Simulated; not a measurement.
Geometry (Å), basis def2-TZVPD:
```xyz
2

Ba     0.00000     0.00000    -0.24334
O      0.00000     0.00000     1.70335
```

Output of a run of the program:

```
WARN dft: RAYON_NUM_THREADS=1 ignored (pool sized by the plan → 1); use --threads N
Functional definition: BHLYP
integrals: 0.02 GiB planned
525 factors; their error is unknown
mean field: 0.23 GiB planned
mean field evaluation 1: about -2733.4186 eV, gradient 2.8e1 eV
mean field evaluation 2: about -2723.3012 eV, gradient 6.3e1 eV
mean field evaluation 4: about -2738.1465 eV, gradient 5.0e0 eV
mean field evaluation 8: about -2738.5092 eV, gradient 4.0e-1 eV
mean field evaluation 16: about -2738.5394 eV, gradient 4.7e-4 eV
mean field -2738.53937225 eV, -100.6394656815 hartree, gradient 3.6e-5 eV, S^2 0.750355; 1 other end points of the search recorded, 0 dependent functions left out
reference -2738.53948459 eV, -100.6394698100 hartree; 10, 9 occupied and 70, 71 virtual orbitals, 525 factors
Total energy: -2738.53948459 eV, -100.6394698100 hartree
```

Task: Write an input that produces this run.

Result: This is not unique; one that fits is 
Input:
```yaml
crystal:
  periodic: [false, false, false]
  atoms:
    - {symbol: Ba, position_ang: [-0.00000000, -0.00000000, -0.24333519]}
    - {symbol: O, position_ang: [0.00000000, 0.00000000, 1.70334633]}
basis:
  gaussian:
    orbitals: def2-TZVPD
hamiltonian:
  xc: {name: BHLYP}
total_charge: -1
magnetization: {spin_polarized: true, initial_magnetization: 1}
```
